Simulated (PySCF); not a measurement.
These compounds are isomers of formula C₆H₁₂O.

A. `CO/C=C\C(C)C`
B. `OC1CCCCC1`
C. `O(C/C(=C/C)C)C`

Spectrum 1. $^{1}$H NMR (400 MHz, computed): δ 5.73 (q, 1H), 3.91 (s, 2H), 3.24 (s, 3H), 1.83 (d, 3H), 1.83 (s, 3H). $^{13}$C{$^{1}$H} NMR (computed): δ 140.3 (C), 133.0 (CH), 82.2 (CH2), 57.2 (CH3), 16.8 (CH3), 14.1 (CH3).

Spectrum 2. $^{1}$H NMR (400 MHz, computed): δ 5.96 (d, 1H), 4.46 (m, 1H), 3.74 (s, 3H), 2.93 (m, 1H), 0.97 (d, 6H). $^{13}$C{$^{1}$H} NMR (computed): δ 151.3 (CH), 122.3 (CH), 60.3 (CH3), 27.7 (CH), 25.8 (CH3).

Spectrum 3. $^{1}$H NMR (400 MHz, computed): δ 3.36 (m, 1H), 2.19 (m, 2H), 1.82 (m, 2H), 1.65 (m, 1H), 1.27 (m, 2H), 1.00 (m, 1H), 0.79 (m, 2H), -0.12 (br s, 1H). $^{13}$C{$^{1}$H} NMR (computed): δ 75.1 (CH), 41.9 (CH2), 29.9 (CH2), 29.4 (CH2).

- shielding tensors at PBE0/pcSseg-1 (GIAO)
- GFN2-xTB geometry
- program: PySCF 2.14.0 with density-fitted response routines
- averaged over atoms made equivalent by symmetry, fast rotation or ring inversion, non-relativistic, gas phase, single conformer

Scale: $^{1}$H and $^{13}$C vs TMS (reference shieldings calculated alike). Where no couplings were computed, multiplicities follow the n + 1 count of equivalent neighbours, and m marks all less simple cases (inequivalent or close neighbours, rings, F or P nearby). Shifts are as computed. Against solution values, carbons near 30 ppm lie about +3 ppm off and those near 130 ppm about +5 ppm. Of 1211 compounds with measured shifts, 218 miss one by over three times the rms of a fit or turn the order of signals round; such compounds aren't used in these exercises. OH and NH positions are gas-phase values without hydrogen bonding to other molecules.

Problem. Match each spectrum to its structure.

Solution. 1–C, 2–A, 3–B.

- Spectrum 1 (C): 6 $^{13}$C signals; δC 140.3 is a fully substituted alkene carbon; δC 133.0 is an alkene CH.
- Spectrum 2 (A): 5 $^{13}$C signals; δC 151.3 is an alkene carbon bearing oxygen; δC 60.3 is a methyl carbon bonded to O.
- Spectrum 3 (B): 4 $^{13}$C signals; δC 75.1 is an sp3 CH bonded to O; δC 41.9 is an sp3 CH2 in a ring.

Time and hardware: 3 timed runs behind this (PBE0/pcSseg-1 NMR shielding; inputs of 19 atoms) took 23 to 27 s of wall time each, on one thread (processor not recorded).
